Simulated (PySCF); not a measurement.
C3H6FNO2.
Atom-mapped SMILES: `[CH3:1][O:2][C@@H:3]([F:4])[C:5]([NH2:6])=[O:7]` (hydrogens: H8, H9, H10 on C1; H11 on C3; H12, H13 on N6)

Method: core-valence-separated Tamm–Dancoff BHandHLYP/aug-pcX-1 (pcseg-1 on H) in PySCF, non-relativistic, gas phase, PBE0-D3(BJ)/def2-SVP geometry.

Computed oxygen K-edge spectrum, Gaussian lines of 0.6 eV full width, highest printed point 100; it ends one width below the last computed root. Absolute energies from this functional tend to lie a few eV below measured edges; no shift was applied.

| photon energy (eV) | absorption |
| --- | --- |
| 528.6 | 1 |
| 528.7 | 4 |
| 528.8 | 9 |
| 528.9 | 20 |
| 529.0 | 38 |
| 529.1 | 61 |
| 529.2 | 84 |
| 529.3 | 99 |
| 529.4 | 100 |
| 529.5 | 87 |
| 529.6 | 64 |
| 529.7 | 41 |
| 529.8 | 22 |
| 529.9 | 10 |
| 530.0 | 4 |
| 530.1 | 1 |
| 530.2 | 0 |
| 530.3 | 0 |
| 530.4 | 0 |
| 530.5 | 0 |
| 530.6 | 0 |
| 530.7 | 0 |
| 530.8 | 0 |
| 530.9 | 0 |
| 531.0 | 0 |
| 531.1 | 0 |
| 531.2 | 0 |
| 531.3 | 0 |
| 531.4 | 0 |
| 531.5 | 0 |
| 531.6 | 0 |
| 531.7 | 0 |
| 531.8 | 0 |
| 531.9 | 0 |
| 532.0 | 0 |
| 532.1 | 0 |
| 532.2 | 0 |
| 532.3 | 0 |
| 532.4 | 0 |
| 532.5 | 0 |
| 532.6 | 0 |
| 532.7 | 1 |
| 532.8 | 1 |
| 532.9 | 2 |
| 533.0 | 3 |
| 533.1 | 4 |
| 533.2 | 4 |
| 533.3 | 5 |
| 533.4 | 6 |
| 533.5 | 8 |
| 533.6 | 13 |
| 533.7 | 19 |
| 533.8 | 26 |
| 533.9 | 32 |
| 534.0 | 35 |
| 534.1 | 38 |
| 534.2 | 42 |
| 534.3 | 49 |
| 534.4 | 60 |
| 534.5 | 72 |
| 534.6 | 78 |
| 534.7 | 76 |
| 534.8 | 65 |

Question: Assign the maxima to core holes.

Answer: 2 maxima:
- 529.4 eV: O7 (amide oxygen), 529.36 eV, f = 0.043, 1s→π*, 100 % of the height at the exact maximum
- 534.6 eV: O2 (ether oxygen), 534.58 eV, f = 0.020, 59 % of the height at the exact maximum; O2 (ether oxygen), 534.73 eV, f = 0.011, 29 % of the height at the exact maximum

Further lines of some strength in the range: O7, 533.84 eV, f = 0.004; O2, 534.01 eV, f = 0.010.

Roots within 0.03 eV on the same or equivalent atoms count as one line; shares under 12 % aren't listed.

Vibrational structure and lifetime widths aren't in the curve. The ionisation threshold wasn't computed; near and above it a finite basis only mimics Rydberg series and continuum.

On an Arm Neoverse N1 with one thread, shared host with 64 logical CPUs at a one-minute load of 56, this took 51 s of wall time and 1.1 GiB of memory at its peak.

The values belong to the conformer `[CH3:1][O:2][C@@H:3]([F:4])[C:5]([NH2:6])=[O:7]`: C1–O2–C3–F4 73°, O2–C3–C5–N6 -68°, H–N6–C5–C3 179°, H–N6–C5–C3 -1°.
